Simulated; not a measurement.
Gd V, configuration [Xe] 4f6 (the NIST ground configuration).

All-electron calculation, scalar-relativistic Kohn-Sham, PBE, spin-polarised, spherical densities, finite nucleus; open shells are filled with parallel spins first (spin-orbit coupling, left out, can overturn this in heavy ions); Fermi nuclear charge, rms radius 5.1569 fm. Program: a radial shooting solver on a logarithmic mesh with Libxc functionals.

Energy parts (hartree):
total: -11267.5197
kinetic: 12097.6126
electron-nucleus: -27383.7976
Hartree: 4265.9923
exchange-correlation: -247.3269

Orbitals (lengths in bohr, moments of r in powers of bohr; r(max) is where P^2 peaks; r(90%) holds 90 % of the orbital's charge):
| orbital | occ. | eigenvalue (hartree) | <r> | r(90%) | r(max) | <r^2> |
|---|---|---|---|---|---|---|
| 1s up | 1 | -1842.633 | 0.02191 | 0.0396 | 0.01392 | 0.0006549 |
| 1s down | 1 | -1842.633 | 0.02191 | 0.0396 | 0.01392 | 0.0006549 |
| 2s up | 1 | -305.6729 | 0.09329 | 0.144 | 0.07901 | 0.01028 |
| 2s down | 1 | -305.6712 | 0.09329 | 0.144 | 0.07901 | 0.01028 |
| 2p up | 3 | -272.2232 | 0.08237 | 0.134 | 0.06395 | 0.008283 |
| 2p down | 3 | -272.2220 | 0.08237 | 0.134 | 0.06395 | 0.008282 |
| 3s up | 1 | -69.15428 | 0.2445 | 0.359 | 0.2243 | 0.06830 |
| 3s down | 1 | -69.06425 | 0.2443 | 0.358 | 0.2242 | 0.06818 |
| 3p up | 3 | -58.78925 | 0.2431 | 0.364 | 0.2201 | 0.06849 |
| 3p down | 3 | -58.69966 | 0.2429 | 0.363 | 0.2200 | 0.06835 |
| 3d up | 5 | -45.08938 | 0.2213 | 0.345 | 0.1801 | 0.05757 |
| 3d down | 5 | -45.02074 | 0.2210 | 0.344 | 0.1800 | 0.05740 |
| 4s up | 1 | -15.36930 | 0.5520 | 0.792 | 0.5153 | 0.3437 |
| 4s down | 1 | -15.16187 | 0.5520 | 0.792 | 0.5152 | 0.3438 |
| 4p up | 3 | -11.94445 | 0.5837 | 0.848 | 0.5376 | 0.3872 |
| 4p down | 3 | -11.73901 | 0.5839 | 0.848 | 0.5374 | 0.3876 |
| 4d up | 5 | -7.20281 | 0.6321 | 0.948 | 0.5578 | 0.4628 |
| 4d down | 5 | -7.00026 | 0.6333 | 0.950 | 0.5576 | 0.4649 |
| 4f up | 6 | -2.04089 | 0.7933 | 1.32 | 0.5587 | 0.7878 |
| 4f down | 0 | -1.85603 | 0.8168 | 1.38 | 0.5610 | 0.8454 |
| 5s up | 1 | -3.38936 | 1.286 | 1.84 | 1.174 | 1.851 |
| 5s down | 1 | -3.29076 | 1.303 | 1.86 | 1.187 | 1.902 |
| 5p up | 3 | -2.49870 | 1.461 | 2.11 | 1.312 | 2.402 |
| 5p down | 3 | -2.42570 | 1.486 | 2.14 | 1.330 | 2.483 |
| 5d up | 0 | -1.38803 | 1.934 | 2.86 | 1.665 | 4.253 |
| 5d down | 0 | -1.35187 | 1.976 | 2.92 | 1.698 | 4.438 |
| 6s up | 0 | -1.18254 | 2.830 | 3.97 | 2.676 | 8.883 |
| 6s down | 0 | -1.16464 | 2.864 | 4.02 | 2.713 | 9.105 |

The highest occupied level is 4f up at -55.535 eV. The density falls to 0.001 e/bohr^3 at r = 3.09 bohr.

Cost: the calculation behind this needed 0.33 s of wall time on one thread (processor not recorded).
